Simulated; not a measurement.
`OC1=NB1` and `CC1=NB1` differ in one atom or group.

PBE0-D4/def2-TZVP geometries, multiplicity 1. Each molecule was computed in one conformer, which needn't be the lowest.

| property | `OC1=NB1` |
| --- | --- |
| zero-point energy (PBE0-D4/def2-TZVP) / kJ/mol | 96.6 |
| LUMO energy (ωB97M-V/def2-TZVPP) / eV | 1.53 |
| vertical ionisation energy (CCSD(T)/CBS(def2)) / eV | 10.42 |
| HOMO energy (ωB97M-V/def2-TZVPP) / eV | -10.08 |
| HOMO energy (PBE0/def2-TZVPP) / eV | -7.72 |
| HOMO–LUMO gap (PBE0/def2-TZVPP) / eV | 7.19 |

Question: Give the same properties after the change, and the shifts. (An estimate is asked.)

Answer: The calculation gave: 
```
                                           property  `CC1=NB1`  shift
     zero-point energy (PBE0-D4/def2-TZVP) / kJ/mol      154.7   58.1
              LUMO energy (ωB97M-V/def2-TZVPP) / eV       1.68   0.15
vertical ionisation energy (CCSD(T)/CBS(def2)) / eV       9.74  -0.68
              HOMO energy (ωB97M-V/def2-TZVPP) / eV      -9.50   0.58
                 HOMO energy (PBE0/def2-TZVPP) / eV      -7.16   0.56
               HOMO–LUMO gap (PBE0/def2-TZVPP) / eV       6.59  -0.60
```

The zero-point energy changes by 58.1 kJ/mol with +6 modes.

Positive LUMOs are unbound, so they and the gaps depend on the basis.

Wall times of runs on species here (6 to 8 atoms): PBE0-D4/def2-TZVPP single point (2 runs), 1.2 to 1.7 s each; wB97M-V/def2-TZVPP single point (2 runs), 4.7 to 6 s each; PBE0-D4/def2-TZVP relaxation (2 runs), 9 to 13 s each; PBE0-D4/def2-TZVP vibrational analysis (2 runs), 36 to 57 s each. They ran on 2 threads of AMD EPYC 7B13 or Arm Neoverse V2. The hosts were shared, so the times are rough. The program was a development build.
